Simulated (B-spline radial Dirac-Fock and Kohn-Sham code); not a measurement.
Compton profile of Am¹⁹⁺

System: Am¹⁹⁺ in the configuration [Xe] 4f14 5d8.

Input of the calculation (task.json; shells as n, l, electrons):

```json
{"items": [{
  "Z": 95,
  "q": 19,
  "cfg": [[1, 0, 2], [2, 0, 2], [2, 1, 6], [3, 0, 2], [3, 1, 6], [3, 2, 10], [4, 0, 2], [4, 1, 6], [4, 2, 10], [4, 3, 14], [5, 0, 2], [5, 1, 6], [5, 2, 8]],
  "A": 243,
  "rrms": 5.9048,
  "do": ["scatter"],
  "s": [0.0, 0.05, 0.1, 0.15, 0.2, 0.25, 0.3, 0.35, 0.4, 0.45, 0.5, 0.6, 0.7, 0.8, 0.9, 1.0, 1.1, 1.2, 1.4, 1.6, 1.8, 2.0, 2.5, 3.0, 3.5, 4.0, 5.0, 6.0],
  "pz": [0, 0.1, 0.2, 0.3, 0.4, 0.5, 0.6, 0.8, 1.0, 1.2, 1.4, 1.6, 1.8, 2.0, 2.5, 3.0, 4.0, 5.0, 7.0, 10.0, 15.0, 20.0, 30.0, 40.0, 60.0, 100.0],
  "hv_scatter": [2000, 5000, 10000, 20000, 50000, 100000, 200000, 1000000]
}]}
```

Launch: `python xray_run.py task.json out`

Calculated with a B-spline atomic structure program, using the impulse approximation on Dirac-Fock densities. pz is in atomic units of momentum; subshell profiles are per electron, for a selection of subshells; open shells are spread over both j values by their weights.

| pz | J total | J 3p1/2 | J 5p1/2 | J 5p3/2 | J 5d5/2 |
| --- | --- | --- | --- | --- | --- |
| 1.6 | 4.475 | 0.0323 | 0.126 | 0.133 | 0.121 |
| 1.8 | 4.372 | 0.0323 | 0.121 | 0.125 | 0.118 |
| 2 | 4.255 | 0.0323 | 0.114 | 0.116 | 0.115 |
| 2.5 | 3.912 | 0.0323 | 0.0926 | 0.0890 | 0.103 |
| 3 | 3.533 | 0.0322 | 0.0692 | 0.0617 | 0.0854 |
| 4 | 2.838 | 0.0319 | 0.0313 | 0.0248 | 0.0450 |
| 5 | 2.365 | 0.0314 | 0.0147 | 0.0140 | 0.0184 |
| 7 | 1.793 | 0.0295 | 0.0115 | 0.0120 | 0.00692 |
| 10 | 1.131 | 0.0241 | 0.00487 | 0.00328 | 0.00493 |
| 15 | 0.5622 | 0.0126 | 0.00119 | 0.00140 | 0.000756 |
| 20 | 0.3241 | 0.00489 | 0.000893 | 0.000695 | 0.000502 |
| 30 | 0.1320 | 0.00122 | 0.000120 | 0.000102 | 0.000256 |
| 40 | 0.06401 | 0.00114 | 6.88e-05 | 9.10e-05 | 7.24e-05 |
| 60 | 0.02118 | 0.000566 | 4.09e-05 | 3.11e-05 | 5.81e-06 |
| 100 | 0.005116 | 8.53e-05 | 6.27e-06 | 2.43e-06 | < 1e-6 |

Q: What is the peak value J(0), and which subshell contributes most to it?

A: J(0) = 4.831. The 5p3/2 subshell gives the largest part, 12 %.

Mean momentum ⟨p⟩ by subshell (a.u.): 1s1/2 119, 2s1/2 42.1, 2p1/2 54.4, 2p3/2 42.9, 3s1/2 20.7, 3p1/2 24.7, 3p3/2 21.2, 3d3/2 25.5, 3d5/2 24.5, 4s1/2 11.1, 4p1/2 12.6, 4p3/2 11.2, 4d3/2 12.6, 4d5/2 12.1, 4f5/2 13.4, 4f7/2 13.2, 5s1/2 5.83, 5p1/2 6.33, 5p3/2 5.76, 5d3/2 6.11, 5d5/2 5.94.
